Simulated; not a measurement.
Reaction (substitution at a C–B bond): `BCOC#N` + H–F → `N#COCF` + BH₃

Program: an electronic-structure code. Geometries: PBE0-D4/def2-TZVP. ΔE: electronic, gas phase. CCSD(T)/CBS is the MP2 limit (def2-TZVPP, def2-QZVPP) plus CCSD(T) − MP2 in def2-TZVPP, frozen cores. This one scheme is used for every species. Each species was taken in one conformer, which may not be the lowest.

```
 species  CCSD(T)/CBS(def2) energy (Eh)
`BCOC#N`                     -233.09932
     H–F                     -100.39570
`N#COCF`                     -306.91193
     BH₃                      -26.55200
```

Task: Work out ΔE.

Result: ΔE = (-306.91193) + (-26.55200) − (-233.09932) − (-100.39570) = 0.03109 Eh = +0.85 eV.

Largest T1 diagnostic among the species: 0.014.

In def2-TZVPP, CCSD(T) changes the Hartree–Fock value by +0.21 eV (the triples alone add +0.01 eV) and MP2 changes it by +0.29 eV. The D4 term adds +0.04 eV with B3LYP and +0.02 eV with PBE0; it sums over pairs of atoms, weighted by their polarisabilities, and B3LYP, whose exchange is more repulsive, gets the larger term.

B3LYP here is the variant with VWN-RPA as its local correlation; programs differ in this.

Wall times of runs on species here (2 to 9 atoms): PBE0-D4/def2-TZVPP single point (4 runs), 0.15 to 2.5 s each; MP2/def2-QZVPP single point, 20 s. They ran on 2 threads of AMD EPYC 7R13 or Arm Neoverse V2 (where recorded). Some hosts were shared, so the times are rough. The program was a development build.
